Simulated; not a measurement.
Task: Charge is removed step by step from the 1s down level of neutral curium, starting from 1s(up 1, down 1) 2s2 2p6 3s2 3p6 3d10 4s2 4p6 4d10 4f14 5s2 5p6 5d10 5f7 6s2 6p6 6d1 7s2. Calculated with a radial shooting solver on a logarithmic mesh with Libxc functionals: scalar-relativistic Kohn-Sham, PBE, spin-polarised, spherical densities, point nucleus; open shells are filled with parallel spins first (spin-orbit coupling, left out, can overturn this in heavy ions). At the starting occupation the eigenvalue is -128985 eV. Estimate the energy to remove one whole electron from this level, the eigenvalue at the end, and how far E(n) bends from a straight line.

Result: Delta-SCF 129519 eV; final eigenvalue -130303 eV; the deviation from the straight line is -173.330 eV at 0.5 electron removed, the largest on the grid computed. Slater's transition state (half an electron removed) gives 129716 eV. Integrating minus the eigenvalue over the occupation (Janak's theorem) gives 129695 eV. In this scalar-relativistic scheme the density is built from large components alone, so the theorem holds only approximately. The mean slope of the eigenvalue, de/dn, is 1320 eV per electron.

Run times: 5 timed runs behind this needed 0.39 to 0.44 s of wall time each (median 0.43 s), on one thread (processor not recorded).
